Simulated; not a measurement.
Input (wB97X/def2-TZVPD):

Input:
```yaml
crystal:
  periodic: [false, false, false]
  atoms:
    - {symbol: B, position_ang: [-0.00000000, -0.00000000, -0.00000000]}
    - {symbol: H, position_ang: [-1.17431516, -0.12460512, -0.26830153]}
    - {symbol: H, position_ang: [0.45972053, -0.54977214, 0.97618434]}
    - {symbol: H, position_ang: [0.71459463, 0.67437726, -0.70788281]}
basis:
  gaussian:
    orbitals: def2-TZVPD
hamiltonian:
  xc: {name: wB97X}
```

Output:

```
WARN dft: RAYON_NUM_THREADS=1 ignored (pool sized by the plan → 1); use --threads N
Functional definition: wB97X
integrals: 0.01 GiB planned
318 factors; their error is unknown
integrals: 0.05 GiB planned
169 factors; integrals over basis functions are off by at most 8.6e-6 eV
mean field: 0.14 GiB planned
mean field evaluation 1: about -723.7688 eV, gradient 7.8e0 eV
mean field evaluation 2: about -723.9584 eV, gradient 1.8e0 eV
mean field evaluation 4: about -723.9707 eV, gradient 4.9e-2 eV
mean field evaluation 8: about -723.9579 eV, gradient 3.9e-4 eV
mean field -723.95792905 eV, -26.6049631761 hartree, gradient 5.0e-5 eV, S^2 0.000000; 0 other end points of the search recorded, 0 dependent functions left out
reference -723.95790087 eV, -26.6049621406 hartree; 4, 4 occupied and 60, 60 virtual orbitals, 318 factors
Total energy: -723.95790087 eV, -26.6049621406 hartree
```
